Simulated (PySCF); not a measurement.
Caution: the restricted solution is unstable towards spin-unrestricted or complex orbitals, so a lower solution exists.

Cartesian coordinates (Å):
```xyz
5

Ni    -0.4168     0.3040    -0.9301
O     -1.4803    -0.5513     0.0843
H     -1.2492    -1.4938     0.1413
O      1.2021     0.7663    -0.6921
H      1.2828     1.4883    -0.0462
```
Charge 0, spin multiplicity 1.

Predict the HOMO, LUMO, charge on the central atom (meta-Löwdin), dipole moment, HOMO–LUMO gap, charge on the central atom (Mulliken), mean distance from the central atom to its bonded neighbours and total energy from PySCF with r2SCAN-D4/def2-TZVP // r2SCAN-D4/def2-SVP.


| Item | Value |
|---|---|
| HOMO | -5.56 eV |
| LUMO | -4.83 eV |
| charge on the central atom (meta-Löwdin) | 0.80 e |
| dipole moment | 0.22 D |
| HOMO–LUMO gap | 0.73 eV |
| charge on the central atom (Mulliken) | 0.59 e |
| mean distance from the central atom to its bonded neighbours | 1.700 Å |
| total energy | -45169.79 eV |
